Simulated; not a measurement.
Polarisabilities and homonuclear dispersion coefficients (atomic units). Calculated with a radial shooting solver on a logarithmic mesh with Libxc functionals: non-relativistic Kohn-Sham, LB94 model potential, spin-unpolarised, spherical densities, point nucleus. Response by self-consistent Sternheimer equations with the Hartree and adiabatic LDA kernel. For heavy and open-shell atoms this level of theory can miss by tens of per cent. "Uncoupled" leaves out the induced potential. Quadrupole and octupole values are given only where no p, d or f shell is open. The Sternheimer factor gamma scales a distant field gradient at the nucleus by 1 - gamma.

species	configuration	alpha1 (bohr^3)	alpha1, uncoupled	alpha2 (bohr^5)	alpha3 (bohr^7)	C6	C8	Sternheimer gamma	recommended alpha1
Hg	[Hg]	42.17	85.19	342.0	5179	390.9	17550	-44.2	33.91 +/- 0.34
Hf	[Xe] 4f14 5d2 6s2	94.27	186.6	-	-	1193	-	-	103 +/- 6
Ra+	[Rn] 7s1	111.0	164.8	-	-	1230	-	-	-
Al+	[Ne] 3s2	21.67	37.05	110.8	899.4	103.1	3223	-0.688	-
Ho+	[Xe] 4f11 6s1	60.25	88.02	-	-	461.0	-	-	-
Sc	[Ar] 3d1 4s2	97.92	180.8	-	-	1095	-	-	97 +/- 10

Recommended values: Schwerdtfeger and Nagle, table of static dipole polarisabilities (2023 update), measured or computed.

Beside tabulated values, note that relativity, absent from the non-relativistic runs, is large for the heavy elements, and spin-unpolarised runs miss the spin-polarisation part of the exchange energy of open shells.

Time and hardware: 6 timed runs behind this took 0.17 to 1.4 s of wall time each (median 0.78 s), on one thread (processor not recorded).
